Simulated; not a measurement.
All-electron atom: Po70+ in [Ne] 3s2 3p2 (the NIST ground configuration). Method: Dirac Kohn-Sham, PBE, spin-unpolarised, spherical densities, finite nucleus; open shells fill j = l - 1/2 first; Fermi nuclear charge, rms radius 5.5628 fm; computed with a radial shooting solver on a logarithmic mesh with Libxc functionals.

Unscreened Slater integrals over Kohn-Sham orbitals (cm^-1). Large and small components are both included. Empty in this configuration: 3p3/2.

F0(3p1/2,3p1/2): 1359400
F0(3p1/2,3s1/2): 1306600
G1(3p1/2,3s1/2): 797980
F0(3p1/2,2p3/2): 1767500
G2(3p1/2,2p3/2): 196480
F0(3p1/2,2p1/2): 1832200
G0(3p1/2,2p1/2): 218630
F0(3p1/2,3p3/2): 1295700
G2(3p1/2,3p3/2): 611210
F0(3s1/2,3s1/2): 1265200
F0(3s1/2,2p3/2): 1647100
G1(3s1/2,2p3/2): 171740
F0(3s1/2,2p1/2): 1696100
G1(3s1/2,2p1/2): 176310
F0(3s1/2,3p3/2): 1252400
G1(3s1/2,3p3/2): 804490
F0(2p3/2,2p3/2): 3268600
F2(2p3/2,2p3/2): 1555500
F0(2p3/2,2p1/2): 3513900
G2(2p3/2,2p1/2): 1495600
F0(2p3/2,3p3/2): 1643400
F2(2p3/2,3p3/2): 440300
G0(2p3/2,3p3/2): 177970
G2(2p3/2,3p3/2): 195740
F0(2p1/2,2p1/2): 3846100
F0(2p1/2,3p3/2): 1695400
G2(2p1/2,3p3/2): 189660
F0(3p3/2,3p3/2): 1243200
F2(3p3/2,3p3/2): 614740

The run behind this needed 0.06 s of wall time on one thread (processor not recorded).
